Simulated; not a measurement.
A set of 12 reactions (ligand exchange), with CCSD(T)/CBS values in kJ/mol:

```tsv
reaction	ΔE
`CB(S)CCl` + HBr → `CB(S)Br` + `CCl`	-71.4
`C=N[CH2][GaH][OH]` + H₂S → `[OH][GaH][SH]` + `C=NC`	-102.6
`[GaH2][SnH3]` + `N=C=O` → `O=C=[N][SnH3]` + `[GaH3]`	10.2
`C[N](C)[Nb](=[NH])([OH])[F]` + NH₃ → `[NH]=[Nb]([NH2])([OH])[F]` + `CNC`	21.6
`F[SiH2]OC[SeH]` + `[AlH2][SH]` → `F[SiH2][S][AlH2]` + `OC[SeH]`	39.4
`C=N[SiH]([SiH3])Cl` + `[CH3][In]([OH])[F]` → `[CH3][In]([F])[O][SiH3]` + `C=N[SiH2]Cl`	-107.6
`[NH2][GeH2][O][SiH](N)Cl` + `C=N` → `C=[N][GeH2][NH2]` + `N[SiH](O)Cl`	53.0
`[OH][Ge]([OH])([OH])[OH]` + HCl → `[OH][Ge]([OH])([OH])[Cl]` + H₂O	-27.7
`OC(=S)[SeH]` + PH₃ → `P[SeH]` + `OC=S`	-22.7
`[CH3][AlH][SiH2]S` + `[SiH3]S` → `[CH3][AlH][SiH2]S[SiH3]` + H₂S	-27.0
`O=C[SiH2][SiH2][SiH3]` + `COB(N)O` → `COB(N)O[SiH3]` + `O=C[SiH2][SiH3]`	-76.5
`C[SiH](O)P` + `[NH2][ZnH]` → `P[NH][ZnH]` + `C[SiH2]O`	38.9
```

Calculated with an electronic-structure code (gas phase, PBE0-D4/def2-TZVP geometries, no zero-point term in ΔE). CCSD(T)/CBS adds triple-zeta CCSD(T) − MP2 to the extrapolated MP2 energy (def2 sets, frozen cores). This one scheme is used for every species. DFT in def2-TZVPP. B3LYP here is the variant with VWN-RPA as its local correlation; programs differ in this. def2 core potentials past Kr. For Br, Ga, Ge, In, Nb, Se, Sn outer-core shells are correlated without core-valence functions, which leaves a few kJ/mol of doubt a bond. Scalar relativity is left out up to krypton. Each species was taken in one conformer, which may not be the lowest. Close contacts that the SMILES don't draw, and that count in the energies: H···Al 1.98 Å in `[CH3][AlH][SiH2]S[SiH3]`.

Give the mean, mean absolute and largest difference (level minus CCSD(T)/CBS, kJ/mol) for: PBE-D4, r2SCAN-D4, B3LYP-D4, B2PLYP, PBE, r2SCAN, SCS-MP2/def2-TZVPP, CCSD/def2-TZVPP, HF/def2-QZVPP, MP2/def2-QZVPP, SCS-MP2/def2-QZVPP, HF/CBS(def2), MP2/CBS(def2), CCSD/CBS(def2). (An estimate is asked.)

The program gave:
```csv
level,mean,mean absolute,largest
PBE-D4,4.9,10.8,32.5
r2SCAN-D4,1.2,4.4,9.5
B3LYP-D4,0.7,3.4,-7.6
B2PLYP,-1.4,4.4,11.0
PBE,3.6,10.4,30.0
r2SCAN,0.8,4.3,8.8
SCS-MP2/def2-TZVPP,-2.6,6.4,-12.7
CCSD/def2-TZVPP,-0.5,4.2,6.6
HF/def2-QZVPP,-11.4,20.1,-35.0
MP2/def2-QZVPP,-1.5,3.8,-7.3
SCS-MP2/def2-QZVPP,-3.3,5.5,-13.1
HF/CBS(def2),-11.5,20.2,-35.3
MP2/CBS(def2),-1.7,3.7,6.6
CCSD/CBS(def2),-1.3,2.8,-5.8
```

The largest T1 diagnostic in the set is 0.020, for `[NH]=[Nb]([NH2])([OH])[F]` (customary mark 0.02).

CCSD(T)/CBS is a level of theory with its own doubt, and the functionals carry their triple-zeta basis error, so these figures describe this set and don't rank the functionals.

Wall-clock times of runs on species here (2 to 15 atoms): PBE-D4/def2-TZVPP single point (47 runs), 0.2 to 18 s each on 2 to 4 threads, plus one NVIDIA H100 GPU for 3 of the runs; r2SCAN-D4/def2-TZVPP single point (47 runs), 0.45 to 18 s each on 2 to 4 threads, plus one NVIDIA H100 GPU for 3 of the runs; MP2/def2-QZVPP single point (31 runs), 2.8 to 60 s each on 2 to 4 threads, plus one NVIDIA H100 GPU for 5 of the runs; PBE0-D4/def2-TZVP vibrational analysis (36 runs), 0.8 s to 3.8 min each on 2 to 4 threads, plus one NVIDIA H100 GPU for 2 of the runs. They ran on various AMD EPYC, Arm Neoverse and Intel Xeon processors (where recorded). Some hosts and some GPUs were shared with other jobs. The program was a development build.
